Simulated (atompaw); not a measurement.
## neptunium (Np): variants of one PAW (atompaw) potential

Base potential:

```json
{
 "Element": "Np",
 "Generator": "atompaw 4.2.0.5",
 "Type": "PAW",
 "Functional": "PBEsol",
 "Relativity": "scalar-relativistic",
 "Frozen core": "[Rn]",
 "Valence charge": "7",
 "Reference configuration": "5f4 6d1 7s0 7p0 (charge +2)",
 "Partial waves": "7s (bound, empty): rc 3.00 bohr; 7s channel at 0.05 Ry: rc 2.95 bohr; 7p (bound, empty): rc 3.00 bohr; 7p channel at 2.15 Ry: rc 3.00 bohr; 6d (bound): rc 3.00 bohr; 6d channel at 1.15 Ry: rc 3.00 bohr; 5f (bound): rc 1.70 bohr; 5f channel at 0.5 Ry: rc 3.00 bohr",
 "Local potential": "bessel scheme, radius 2.90 bohr",
 "Core correction": "smooth core density matched at 1.60 bohr",
 "Augmentation charge": "sinc compensation charge, radius 2.30 bohr; PAW radius 3.00 bohr; waves and projectors: custom polynom2 7 10 vanderbiltortho"
}
```

Cutoffs, loose and tight: the cutoffs (Ry, on a coarse ladder) from which the occupation-weighted sum of valence levels, in a spherical-Bessel basis at the reference potential, stays within 10 and 1 mRy of its value at 400 Ry. They see the waves, projectors and local potential, not the compensation charge or the core. A dash means not determined.

A true bound ghost makes a file unfit for plane-wave use even where its test errors are small: the radial tests pick states by their node count and pass the ghost by.

```tsv
change	outcome	cutoff, loose	cutoff, tight	bound ghosts
base	generated	160 Ry	over 300 Ry	p
core [Xe] 4f14 5d10, valence charge 15; reference 5f4 6s2 6p6 6d1 7s1.5 7p0.5; waves now 6s (bound): rc 1.60 bohr; 7s (bound): rc 2.70 bohr; 6p (bound): rc 2.60 bohr; 7p (bound): rc 3.00 bohr; 6d (bound): rc 3.00 bohr; 6d channel at 4.85 Ry: rc 3.00 bohr; 5f (bound): rc 3.00 bohr; 5f channel at 0.15 Ry: rc 3.00 bohr; local potential bessel scheme, radius 2.60 bohr; core correction smooth core density matched at 1.75 bohr	generated	35 Ry	70 Ry	none
augmentation sinc compensation charge, radius 2.30 bohr; PAW radius 3.00 bohr; waves and projectors: custom rrkj gramschmidtortho	generated	45 Ry	80 Ry	p
all radii scaled by about 1.13 (s 3.40, p 3.40, d 3.40, f 1.94 bohr); local potential bessel scheme, radius 3.30 bohr; augmentation sinc compensation charge, radius 2.62 bohr; PAW radius 3.40 bohr; waves and projectors: custom polynom2 7 10 vanderbiltortho; core correction smooth core density matched at 1.82 bohr	generated	30 Ry	160 Ry	none
augmentation besselshape compensation charge, radius 2.30 bohr; PAW radius 3.00 bohr; waves and projectors: custom polynom2 7 10 vanderbiltortho	generated	160 Ry	over 300 Ry	p
augmentation sinc compensation charge, radius 1.34 bohr; PAW radius 3.00 bohr; waves and projectors: custom polynom2 7 10 vanderbiltortho	generated	160 Ry	over 300 Ry	p
core correction smooth core density matched at 1.56 bohr	generated	160 Ry	over 300 Ry	p
local potential bessel scheme, radius 1.90 bohr	generated	160 Ry	over 300 Ry	s, p
reference 5f5 6d0 7s2 7p0	generated	200 Ry	over 300 Ry	p
augmentation sinc compensation charge, radius 2.30 bohr; PAW radius 3.00 bohr; waves and projectors: custom rrkj vanderbiltortho	generated	45 Ry	80 Ry	p
wave 6d (bound): rc 3.00 bohr becomes 6d (bound): rc 1.78 bohr	generated	160 Ry	over 300 Ry	p
```

Timing: 11 timed runs behind this needed 8.6 to 99 s of wall time each (median 9.2 s), on one thread (processor not recorded).
